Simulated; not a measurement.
Basis-set extrapolation for CH₇AlFNSi (PBE0-D4/def2-TZVP geometry, frozen core, the Gaussian-basis code of the program). Multiplicity 1, RHF reference.

|  | def2-TZVPP | def2-QZVPP |
| --- | --- | --- |
| HF | -726.758355 | -726.783142 |
| MP2 correlation | -0.840922 | -0.906638 |
| CCSD(T) correlation | -0.925059 | not run |

Energies in hartree. Use E(X) = E(∞) + A·exp(−7.88·√X) for Hartree–Fock and E(X) = E(∞) + B·X^(−2.97) for correlation, with X = 3 and 4, and add CCSD(T) minus MP2 of the smaller set to the MP2 limit.

What is the CCSD(T) energy at the basis-set limit?

HF limit: -726.783142 + (-0.024787) × 0.13774 = -726.78656. MP2 limit: -0.906638 + (-0.065716) × 0.74074 = -0.95532. Higher-order term: -0.925059 − (-0.840922) = -0.08414. Total: -727.82602 hartree, 374.4 kJ/mol below CCSD(T)/def2-TZVPP.

Wall times of runs on this molecule (12 atoms): PBE0-D4/def2-TZVPP single point, 3 s; CCSD(T)/def2-TZVPP single point, 2.9 min. They ran on 4 threads of Arm Neoverse V2. The hosts were shared, so the times are rough. The program was a development build.
